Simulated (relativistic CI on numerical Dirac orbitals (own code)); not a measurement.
## Line list: Forbidden lines, Db XXXVI

Method of calculation: Dirac-Coulomb-Breit CI, separate exchange-only KLI orbitals for each configuration, model QED (radiative potential, 1s self-energy scaled to tabulated hydrogen-like ionisation energies), unscaled Slater integrals (own radial code, finite nucleus).

Configurations in the expansion (outside the closed core [Kr] 4d10 4f14): 5s2.5p6.5d2, 5s2.5p6.5d.5f, 5s2.5p5.5d3, 5s2.5p6.5d.5g, 5s2.5p6.5d.6s, 5s2.5p5.5d2.5f, 5s.5p6.5d3, 5s2.5p6.5f.6s, 5s2.5p6.5d.6p, 5s2.5p5.5d2.5g, 5s.5p6.5d2.5f, 5s2.5p6.5f2, 5s2.5p5.5f3, 5s2.5p6.6s2, 5s2.5p5.5f.6s2. Double excitations out of closed p, d and f shells are left out; levels of such configurations are missing from the list, as are those of other unlisted configurations, and high levels can miss mixing partners. These lack a partner that the ground configuration has and come out too high: 5s2.5p5.5d2.5g, 5s.5p6.5d2.5f.

```
λ vac (nm)                     Lower                     Upper  Type   A (s⁻¹)  E lower (eV)  E upper (eV)
    4.6518      5s2.5p6.5d2 3F_3 [3]  5s2.5p6.5d.6s 1D_2 [105]    E2  4.99e+07        26.203       292.733
    4.6760      5s2.5p6.5d2 3F_3 [3]  5s2.5p6.5d.6s 3D_3 [104]    E2  5.80e+07        26.203       291.351
    4.6855      5s2.5p6.5d2 3F_2 [1]  5s2.5p6.5d.6s 3D_2 [103]    E2  1.25e+08         0.000       264.612
    4.6995      5s2.5p6.5d2 3F_2 [1]  5s2.5p6.5d.6s 3D_1 [101]    E2  1.07e+08         0.000       263.826
    4.7039      5s2.5p6.5d2 3P_2 [4]  5s2.5p6.5d.6s 1D_2 [105]    E2  2.28e+07        29.157       292.733
    4.7256      5s2.5p6.5d2 1G_4 [6]  5s2.5p6.5d.6s 1D_2 [105]    E2  1.00e+08        30.364       292.733
    4.7287      5s2.5p6.5d2 3P_2 [4]  5s2.5p6.5d.6s 3D_3 [104]    E2  4.95e+07        29.157       291.351
    4.7478      5s2.5p6.5d2 3P_1 [5]  5s2.5p6.5d.6s 3D_3 [104]    E2  3.50e+07        30.208       291.351
    4.7506      5s2.5p6.5d2 1G_4 [6]  5s2.5p6.5d.6s 3D_3 [104]    E2  5.42e+07        30.364       291.351
    4.8083      5s2.5p6.5d2 3P_0 [2]  5s2.5p6.5d.6s 3D_2 [103]    E2  3.31e+07         6.755       264.612
    5.2005      5s2.5p6.5d2 3F_3 [3]  5s2.5p6.5d.6s 3D_2 [103]    E2  6.00e+07        26.203       264.612
    5.2117      5s2.5p6.5d2 3F_4 [7]  5s2.5p6.5d.6s 1D_2 [105]    E2  9.45e+07        54.837       292.733
    5.2177      5s2.5p6.5d2 3F_3 [3]  5s2.5p6.5d.6s 3D_1 [101]    E2  6.21e+07        26.203       263.826
    5.2422      5s2.5p6.5d2 3F_4 [7]  5s2.5p6.5d.6s 3D_3 [104]    E2  1.02e+08        54.837       291.351
    5.2635      5s2.5p6.5d2 1D_2 [8]  5s2.5p6.5d.6s 1D_2 [105]    E2  9.72e+07        57.180       292.733
    5.2657      5s2.5p6.5d2 3P_2 [4]  5s2.5p6.5d.6s 3D_2 [103]    E2  2.13e+07        29.157       264.612
    5.2834      5s2.5p6.5d2 3P_2 [4]  5s2.5p6.5d.6s 3D_1 [101]    E2  6.57e+07        29.157       263.826
    5.2929      5s2.5p6.5d2 1G_4 [6]  5s2.5p6.5d.6s 3D_2 [103]    E2  1.06e+08        30.364       264.612
    5.2946      5s2.5p6.5d2 1D_2 [8]  5s2.5p6.5d.6s 3D_3 [104]    E2  1.83e+07        57.180       291.351
    5.3071      5s2.5p6.5d2 3P_1 [5]  5s2.5p6.5d.6s 3D_1 [101]    E2  5.44e+07        30.208       263.826
    5.4367      5s2.5p6.5d2 1S_0 [9]  5s2.5p6.5d.6s 1D_2 [105]    E2  2.10e+07        64.684       292.733
    6.6606      5s2.5p6.5d2 3F_4 [7]  5s2.5p6.5d.5f 3H°_6 [87]    M2  2.21e+04        54.837       240.984
    7.1715      5s2.5p6.5d2 1G_4 [6]    5s2.5p5.5d3 3H°_6 [51]    M2  1.18e+04        30.364       203.249
    7.5452    5s2.5p5.5d3 3I°_7 [44]   5s2.5p5.5d3 3I°_6 [160]    M1  2.05e+07       199.001       363.324
    7.6191    5s2.5p5.5d3 3D°_2 [41]   5s2.5p5.5d3 3P°_0 [152]    E2  8.56e+06       197.901       360.629
    7.7454    5s2.5p5.5d3 3H°_6 [51]   5s2.5p5.5d3 3I°_6 [160]    E2  3.29e+06       203.249       363.324
    7.7454    5s2.5p5.5d3 3H°_6 [51]   5s2.5p5.5d3 3I°_6 [160]    M1  1.05e+07       203.249       363.324
    7.8823    5s2.5p5.5d3 3D°_1 [52]   5s2.5p5.5d3 3P°_0 [152]    M1  1.34e+07       203.335       360.629
    35.963      5s2.5p6.5d2 3P_1 [5]      5s2.5p6.5d2 1S_0 [9]    M1  3.57e+05        30.208        64.684
    38.422    5s2.5p5.5d3 3G°_5 [19]    5s2.5p5.5d3 3H°_6 [51]    M1  2.66e+04       170.980       203.249
    40.024      5s2.5p6.5d2 3F_3 [3]      5s2.5p6.5d2 1D_2 [8]    M1  3.37e+04        26.203        57.180
    42.522      5s2.5p6.5d2 3F_2 [1]      5s2.5p6.5d2 3P_2 [4]    M1  8.25e+04         0.000        29.157
    43.299      5s2.5p6.5d2 3F_3 [3]      5s2.5p6.5d2 3F_4 [7]    M1  1.79e+05        26.203        54.837
    43.474    5s2.5p5.5d3 5G°_5 [38]    5s2.5p5.5d3 3H°_6 [73]    M1  1.24e+05       194.883       223.403
    44.244      5s2.5p6.5d2 3P_2 [4]      5s2.5p6.5d2 1D_2 [8]    M1  1.44e+05        29.157        57.180
    45.356    5s2.5p5.5d3 3H°_6 [23]    5s2.5p5.5d3 3I°_7 [44]    M1  6.06e+04       171.665       199.001
    45.968      5s2.5p6.5d2 3P_1 [5]      5s2.5p6.5d2 1D_2 [8]    M1  6.40e+04        30.208        57.180
    46.170    5s2.5p5.5d3 5G°_6 [39]    5s2.5p5.5d3 3H°_6 [73]    M1  1.29e+05       196.549       223.403
    47.317      5s2.5p6.5d2 3F_2 [1]      5s2.5p6.5d2 3F_3 [3]    M1  1.73e+05         0.000        26.203
    48.064    5s2.5p5.5d3 3G°_5 [28]    5s2.5p5.5d3 3H°_6 [51]    M1  3.45e+04       177.453       203.249
    48.490    5s2.5p5.5d3 3G°_5 [19]    5s2.5p5.5d3 5G°_6 [39]    M1  3.28e+04       170.980       196.549
    49.826    5s2.5p5.5d3 3H°_6 [23]    5s2.5p5.5d3 5G°_6 [39]    M1  1.02e+05       171.665       196.549
    50.662      5s2.5p6.5d2 1G_4 [6]      5s2.5p6.5d2 3F_4 [7]    M1  5.13e+04        30.364        54.837
    52.865      5s2.5p6.5d2 3P_0 [2]      5s2.5p6.5d2 3P_1 [5]    M1  8.30e+04         6.755        30.208
    63.823  5s2.5p6.5d.5f 3H°_5 [71]  5s2.5p6.5d.5f 3H°_6 [87]    M1  7.07e+04       221.557       240.984
```

Terms are leading LS components. Brackets give the number of a level in order of energy, since labels repeat. The list gives strong lines, with weight on those to low levels, among the lowest 200 of 1637 levels, so that lines to higher ones, which can be the strongest, are missing. Levels whose partners in the same complex of configurations lie outside the list can be far off, and so can their lines. Rates are taken at the computed energies, electric ones in the length gauge.

At this charge energies of transitions that change n are usually good to better than 1 %, and those within a shell (Δn = 0) to a few per cent. Terms inside the open d or f shell come out 10 to 20 % too wide with unscaled integrals.

LS names give the leading component of a level, which can be under half, so a name can repeat, a term be missing and a line seem to break the LS rules.

The run behind this took 1.3 s of wall time on one thread of Intel Xeon 6975P-C (Granite Rapids). The host was shared with other jobs.
